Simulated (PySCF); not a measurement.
Method: PBE0-D4/def2-TZVP // PBE0-D4/def2-SVP (PySCF). Isolated molecules, 0 K electronic values unless said otherwise. One relaxed conformer stands for a flexible species; it need not be the lowest. Excitations are Tamm–Dancoff values on a coarser integration grid. The basis has no diffuse functions, so Rydberg states are missing or too high.

Reference species (SMILES): `COC(OC)(OC)[SiH3]` (neutral, multiplicity 1).

HOMO: -7.28 eV
T1 excitation (TDA): 6.45 eV

Changed species: `COC(OC)(OC)OC` (0 of 4 OCH3 replaced by SiH3; the reference has 1 of 4 OCH3 replaced by SiH3).

**Question.** Predict the effect on the HOMO and T1 excitation (TDA).

**Answer.** the HOMO drops by 0.68 eV, to -7.96 eV; the T1 excitation (TDA) increases by 1.63 eV, to 8.08 eV.
